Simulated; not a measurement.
Reactions of `NCC[SiH2]N`.

Program: an electronic-structure code. Geometries: PBE0-D4/def2-TZVP. ΔE: electronic, gas phase. CBS: MP2 limit from def2 TZ/QZ plus the TZ coupled-cluster correction, frozen cores. This one scheme is used for every species, atoms too. Functionals use def2-TZVPP. B3LYP here is the variant with VWN-RPA as its local correlation; programs differ in this. Open shells (•) are unrestricted, without spin–orbit coupling. Spin–orbit coupling would lower the free atoms: a little for C, Si. One conformer a species, not always the lowest.

```tsv
reaction	B3LYP-D4 (kJ/mol)	MP2/CBS(def2) (kJ/mol)	ωB97M-V (kJ/mol)
`NCC[SiH2]N` + `N[SiH2]F` → `N[SiH2]C[SiH](N)F` + CH₃NH₂	-70	-67	-69
`NCC[SiH2]N` → `CNC(N)[SiH3]`	143	161	150
`NCC[SiH2]N` + H₂ → `CC[SiH2]N` + NH₃	-94	-93	-94
`NCC[SiH2]N` → `NCCN` + `[SiH2]`	340	375	343
`NCC[SiH2]N` → `CCN` + `N[SiH]`	138	165	142
`NCC[SiH2]N` + H–F → `NCC[SiH2]F` + NH₃	-94	-88	-93
`NCC[SiH2]N` + H–F → `NCF` + `C[SiH2]N`	-15	11	-11
`NCC[SiH2]N` + `C=O` → `NCCC=O` + `N[SiH3]`	2	6	3
`NCC[SiH2]N` + CH₃NH₂ → `CNCCN` + `N[SiH3]`	49	55	51
`NCC[SiH2]N` → 2 C• + 10 H• + 2 N• + Si•	5379	5397	5385
```

Give the CCSD(T)/CBS values in the same order. (An estimate is asked.)

The calculation gave: -66, 153, -94, 348, 149, -90, 3, 5, 52, 5365 kJ/mol.

Largest T1 diagnostic: 0.015, for `C=O`.

Wall times of runs on species here (2 to 15 atoms): PBE0-D4/def2-TZVPP single point (20 runs), 0.05 to 4.1 s each on 2 to 4 threads, plus one NVIDIA H100 GPU for one of the runs; PBE0-D4/def2-TZVP vibrational analysis (17 runs), 0.15 s to 2.9 min each on 2 to 4 threads. They ran on various AMD EPYC and Arm Neoverse processors (where recorded). Some hosts and some GPUs were shared with other jobs. The program was a development build.
